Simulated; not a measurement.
Ionisation ladder of tungsten, from W to W21+. Each ion is in the ground configuration listed by NIST, and IE = E(next ion) - E(this ion). All-electron calculation, non-relativistic Kohn-Sham, PBE, spin-polarised, spherical densities, point nucleus; open shells are filled with parallel spins first (spin-orbit coupling, left out, can overturn this in heavy ions); relativity is left out, which matters for an element this heavy. Program: a radial shooting solver on a logarithmic mesh with Libxc functionals.

| species | configuration | E (hartree) | IE, Delta-SCF (eV) | IE, NIST (eV) | kind | error (eV) |
|---|---|---|---|---|---|---|
| W | [Xe] 4f14 5d4 6s2 | -15291.2565 | 6.581 | 7.864 | exp. | -1.283 |
| W+ | [Xe] 4f14 5d4 6s1 | -15291.0147 | 14.564 | 16.4 | semi-emp. | -1.806 |
| W2+ | [Xe] 4f14 5d4 | -15290.4794 | 27.188 | 26.0 | semi-emp. | +1.188 |
| W3+ | [Xe] 4f14 5d3 | -15289.4803 | 39.096 | 38.2 | semi-emp. | +0.896 |
| W4+ | [Xe] 4f14 5d2 | -15288.0435 | 51.900 | 51.6 | semi-emp. | +0.300 |
| W5+ | [Xe] 4f14 5d1 | -15286.1363 | 65.426 | 64.77 | semi-emp. | +0.656 |
| W6+ | [Xe] 4f14 | -15283.7319 | 131.94 | 122.0 | semi-emp. | +9.9 |
| W7+ | [Xe] 4f13 | -15278.8831 | 128.03 | 141 | semi-emp. | -13.2 |
| W8+ | [Kr] 4d10 4f14 5s2 5p4 | -15274.1781 | 156.21 | 160 | semi-emp. | -4.0 |
| W9+ | [Kr] 4d10 4f14 5s2 5p3 | -15268.4376 | 178.66 | 179 | semi-emp. | -0.3 |
| W10+ | [Kr] 4d10 4f14 5s2 5p2 | -15261.8721 | 218.26 | 209 | semi-emp. | +9.4 |
| W11+ | [Kr] 4d10 4f13 5s2 5p2 | -15253.8510 | 195.41 | 232 | semi-emp. | -36.2 |
| W12+ | [Kr] 4d10 4f14 5s2 | -15246.6696 | 265.59 | 258 | semi-emp. | +7.3 |
| W13+ | [Kr] 4d10 4f13 5s2 | -15236.9094 | 300.01 | 291 | semi-emp. | +9.3 |
| W14+ | [Kr] 4d10 4f12 5s2 | -15225.8843 | 335.81 | 325 | semi-emp. | +10.5 |
| W15+ | [Kr] 4d10 4f11 5s2 | -15213.5435 | 341.21 | 362 | semi-emp. | -20.7 |
| W16+ | [Kr] 4d10 4f11 5s1 | -15201.0043 | 366.57 | 388 | semi-emp. | -21.3 |
| W17+ | [Kr] 4d10 4f11 | -15187.5330 | 427.85 | 421 | semi-emp. | +7.2 |
| W18+ | [Kr] 4d10 4f10 | -15171.8096 | 467.56 | 462 | semi-emp. | +5.5 |
| W19+ | [Kr] 4d10 4f9 | -15154.6270 | 508.44 | 503 | semi-emp. | +5.8 |
| W20+ | [Kr] 4d10 4f8 | -15135.9421 | 550.45 | 543 | semi-emp. | +7.0 |
| W21+ | [Kr] 4d10 4f7 | -15115.7135 | 604.53 | 595 | semi-emp. | +10.0 |

Reference values: NIST Atomic Spectra Database (exp. = measured, semi-emp. = semi-empirical, theory = theoretical value adopted there). Errors are taken from the NIST values before rounding. The ionisation energy per charge of the ion left behind rises most, in proportion, at W6+ ([Xe] 4f14), from 10.904 to 18.849 eV. Against the entries that are not theoretical the mean signed error is -1.3 % and the largest -16.3 %. Relativity is left out here, which matters for elements this heavy. Open shells are spherical and high-spin; term and fine-structure splittings are not resolved. Where the value falls from one ion to the next, the NIST configurations are not the lowest of this model.

Timing: 23 timed runs behind this took 0.17 to 0.27 s of wall time each (median 0.22 s), on one thread (processor not recorded).
